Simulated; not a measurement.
Consider the cleavage of the Ga–Si bond: `C#C[Si](F)(F)[GaH2]` + `[CH3][Al]([OH])[SeH]` → `[CH3][Al]([OH])[Se][GaH2]` + `C#C[SiH](F)F`.

Calculated with an electronic-structure code (gas phase, PBE0-D4/def2-TZVP geometries, no zero-point term in ΔE). CCSD(T)/CBS is the MP2 limit (def2-TZVPP, def2-QZVPP) plus CCSD(T) − MP2 in def2-TZVPP, frozen cores. Functionals use def2-TZVPP. For Ga, Se outer-core shells are correlated without core-valence functions, which leaves a few kJ/mol of doubt a bond. Scalar relativity is left out up to krypton. One conformer a species, not always the lowest. Close contacts that the SMILES don't draw, and that count in the energies: Ga···O 2.10 Å in `[CH3][Al]([OH])[Se][GaH2]`.

**Question.** Is it downhill or uphill in electronic energy at CCSD(T)/CBS, and by how much? (Best estimate.)

**Answer.** The calculation gave: Downhill: ΔE = -37.4 kcal/mol.

**Question.** What do these levels give: r2SCANh-D4, PBE, r2SCANh, HF/def2-SVP, CCSD/def2-SVP, SCS-MP2/def2-QZVPP? (Estimate.)

**Answer.** The program gave: r2SCANh-D4 -37.3, PBE -31.4, r2SCANh -37.2, HF/def2-SVP -39.4, CCSD/def2-SVP -40.1, SCS-MP2/def2-QZVPP -38.5 kcal/mol.

Largest T1 diagnostic among the species: 0.013.

The D4 term adds −1.0 kcal/mol with B3LYP and −0.5 kcal/mol with PBE0; it sums over pairs of atoms, weighted by their polarisabilities, and B3LYP, whose exchange is more repulsive, gets the larger term. From r2SCAN to r2SCAN0 (25 % exact exchange), in def2-TZVPP and without D4, ΔE moves by −1.5 kcal/mol. Leaving LDA and LC-ωPBE aside and taking each functional with its dispersion term where it has one, the values, not all of them listed here, spread over 8.0 kcal/mol, from PBE-QIDH to BLYP-D4. LDA lies −4.7 kcal/mol from PBE without D4.

B3LYP here is the variant with VWN-RPA as its local correlation; programs differ in this.

Wall-clock times of runs on species here (7 to 11 atoms): BLYP-D4/def2-TZVPP single point (4 runs), 1.6 to 7 s each on 2 to 4 threads, plus one NVIDIA H100 GPU for one of the runs; PBE0-D4/def2-TZVP vibrational analysis (4 runs), 67 s to 3.2 min each on 2 to 4 threads, plus one NVIDIA H100 GPU for one of the runs. They ran on AMD EPYC 7R13 or Intel Xeon Platinum 8488C (where recorded). Some hosts and some GPUs were shared, and the program was a development build.
